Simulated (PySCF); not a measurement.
All values below come from PBE-D3(BJ)/def2-TZVP // r2SCAN-D4/def2-SVP run with PySCF. Gas-phase values, no solvent. One relaxed conformer stands for a flexible species; it need not be the lowest. 

Reference species: [Ag(CO)(OH)] (neutral, multiplicity 1).

- coordination number: 2
- HOMO: -5.80 eV
- mean distance from the central atom to its bonded neighbours: 1.940 Å

After one change: the coordination number stays essentially unchanged; the HOMO falls by 0.09 eV; the mean distance from the central atom to its bonded neighbours falls by 0.107 Å.

Q: What was changed between the two runs? The new species is one of these.
(A) [Ag(CO)(H)]
(B) [Ag(C2H4)(CH3)]
(C) [Ag(C2H4)(OH)]
(D) [Ag(CNH)(CN)]

A: A, [Ag(CO)(H)]
